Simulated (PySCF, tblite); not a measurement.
Isomers of C7H6FO2 (doublet state), one GFN2-xTB conformer each. Single-point energies are computed at B3LYP/pcH-1 (PySCF, gas phase, no added dispersion term), electronic only. GFN2-xTB treats the open shell by occupation alone, and not every SCF solution was tested for stability.

Question: Rank them by B3LYP/pcH-1 energy, lowest first (kcal/mol).
A. `[CH3:1][C:2]([F:3])[CH:4]1[C:5](=[O:6])[CH:7]=[CH:8][C:9]1=[O:10]` (doublet state) with C1–C2–C4–C5 78°
B. `[CH3:1][CH:2][c:3]1[cH:4][c:5](=[O:6])[o:7][cH:8][c:9]1[F:10]` (doublet state) with C1–C2–C3–C4 -1°

Answer: B (0.0), A (20.0).

GFN2-xTB itself gives, in the same order: 0.0, 23.6. Both levels put the same isomer lowest.

Q: What happens when harmonic zero-point energies from GFN2-xTB frequencies are added?

A: 
```json
{"SMILES": "C[CH]c1cc(=O)occ1F", "ZPE (kcal/mol)": "69.7", "electronic (kcal/mol)": "0.0", "with ZPE (kcal/mol)": "0.0"}
{"SMILES": "C[C](F)C1C(=O)C=CC1=O", "ZPE (kcal/mol)": "69.0", "electronic (kcal/mol)": "20.0", "with ZPE (kcal/mol)": "19.2"}
```

The zero-point energies span 0.7 kcal/mol. The order is unchanged.

Wall time of the runs with 16 atoms in the input: PySCF (2 runs), 1.7 to 1.8 min each. They ran on one thread of Arm Neoverse V1 or Arm Neoverse V2. Each time covers all that its run computed. The hosts were shared, so the times are rough.
